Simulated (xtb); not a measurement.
xtb input:

```bash
xtb mol.xyz --gfn 1 --sp --chrg 1 --uhf 0
```
mol.xyz:
```
5

Si    -0.00516559     0.00120856     0.00336678
O      1.38196873    -0.56400275    -0.38810617
F     -0.70509950    -0.24960992     1.34259802
F     -0.73754981     0.87443325    -1.01424822
H      2.00041216    -1.12830789     0.10256634
```

### Question
Predict the final energy.

### Answer
-17.04492 Eh (GFN1-xTB).

It need not be the lowest isomer of its formula.
